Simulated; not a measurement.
`[SH][Zn][Cl]` + H–F → `[F][Zn][Cl]` + H₂S at 700 K and 1 bar (ligand exchange at a Zn–S bond).

Gas-phase electronic energies from the program, PBE0-D4/def2-TZVP geometries. CCSD(T)/CBS adds triple-zeta CCSD(T) − MP2 to the extrapolated MP2 energy (def2 sets, frozen cores). This one scheme is used for every species. Scalar relativity is left out up to krypton. Each species was taken in one conformer, which may not be the lowest.

```csv
species,CCSD(T)/CBS energy (Eh),H − E (kJ/mol),S (J/(mol·K))
`[SH][Zn][Cl]`,-2636.62673,70.3,366.2
H–F,-100.39570,45.2,198.5
`[F][Zn][Cl]`,-2338.03728,45.0,320.3
H₂S,-398.97279,64.8,236.9
```

H − E and S are ideal-gas, rigid-rotor, harmonic terms from PBE0-D4/def2-TZVP, for one conformer and one mirror image of each species. 1 Eh = 2625.50 kJ/mol, R = 8.31446 J/(mol·K).

Task: By hand: ΔE, ΔH, ΔS and ΔG.

Result: ΔE = (-2338.03728) + (-398.97279) − (-2636.62673) − (-100.39570) = 0.01236 Eh = 32.5 kJ/mol. Δ(H − E) = 45.0 + 64.8 − 70.3 − 45.2 = -5.7, so ΔH = 26.8 kJ/mol. ΔS = 320.3 + 236.9 − 366.2 − 198.5 = -7.5 J/(mol·K). ΔG = 26.8 − 700 × (-7.5)/1000 = 32.0 kJ/mol.

Task: By hand: the equilibrium constant, and the temperature at which ΔG would vanish if ΔH and ΔS stayed fixed.

Result: log₁₀ K = −ΔG/(RT ln 10) = -2.4. ΔH and −TΔS have one sign here, so there is no such temperature.

The number of gas molecules stays the same, so ΔS is small and ΔH decides. A doubt of 5 kJ/mol in ΔE shifts log₁₀ K by 0.4 here. Other conformers and mirror images would add mixing entropy, several J/(mol·K) or more a flexible species. These are equilibria of isolated gas molecules and say nothing of rates. Largest T1 diagnostic: 0.016 (customary marks: 0.02 for closed shells, 0.045 for open ones).

ΔS is within the doubt of such terms, so its sign, and with it that verdict, could turn.

Wall times of runs on species here (2 to 4 atoms): PBE0-D4/def2-TZVP relaxation (4 runs), 0.6 to 7 s each; PBE0-D4/def2-TZVP vibrational analysis (4 runs), 1.2 to 20 s each. They ran on 2 to 4 threads of Arm Neoverse V1 or Arm Neoverse V2 (where recorded). Some hosts were shared with other jobs. The program was a development build.
